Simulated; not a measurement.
Sb, configuration [Kr] 4d10 5s2 5p2 6p1 (not the ground configuration). Calculated with a radial shooting solver on a logarithmic mesh with Libxc functionals: Dirac Kohn-Sham, PW91, spin-unpolarised, spherical densities, point nucleus; open shells fill j = l - 1/2 first.

Unscreened Slater integrals over Kohn-Sham orbitals (hartree). Large and small components are both included. Empty in this configuration: 5p3/2.

integral             value
F0(6p1/2,6p1/2)    0.10150
F0(6p1/2,5p1/2)    0.12869
G0(6p1/2,5p1/2)  0.0046176
F0(6p1/2,5s1/2)    0.13021
G1(6p1/2,5s1/2)  0.0075467
F0(6p1/2,4d5/2)    0.13368
G3(6p1/2,4d5/2)  0.0020570
F0(6p1/2,5p3/2)    0.12834
G2(6p1/2,5p3/2)  0.0059522
F0(5p1/2,5p1/2)    0.34420
F0(5p1/2,5s1/2)    0.37448
G1(5p1/2,5s1/2)    0.24728
F0(5p1/2,4d5/2)    0.43434
G3(5p1/2,4d5/2)   0.035849
F0(5p1/2,5p3/2)    0.33716
G2(5p1/2,5p3/2)    0.17909
F0(5s1/2,5s1/2)    0.41626
F0(5s1/2,4d5/2)    0.51094
G2(5s1/2,4d5/2)   0.067702
F0(5s1/2,5p3/2)    0.36507
G1(5s1/2,5p3/2)    0.23329
F0(4d5/2,4d5/2)    0.87471
F2(4d5/2,4d5/2)    0.43932
F4(4d5/2,4d5/2)    0.28965
F0(4d5/2,5p3/2)    0.41884
F2(4d5/2,5p3/2)    0.10770
G1(4d5/2,5p3/2)   0.035322
G3(4d5/2,5p3/2)   0.031435
F0(5p3/2,5p3/2)    0.33062
F2(5p3/2,5p3/2)    0.17623

Run time: the calculation behind this took 0.24 s (wall time) on one thread (processor not recorded).
